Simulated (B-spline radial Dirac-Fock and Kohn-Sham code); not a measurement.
Model: multi-electron Dirac-Fock with separately optimised hole states, Breit and Lamb-shift corrections added in first order. Program: a radial B-spline solver. Free neutral atoms.

Question: Order these X-ray lines by photon energy, lowest first.
A. Md Lβ6
B. Au Lγ5
C. Bi Lγ4
D. At Lβ7
E. Bk Lη
F. Np Lβ15

Answer: B (12965.9 eV), D (14008.0 eV), C (16298.1 eV), F (16789.4 eV), E (17816.7 eV), A (19325.5 eV).

Values without a named source are computed, but for edge energies of neutral atoms, which are taken from tables.
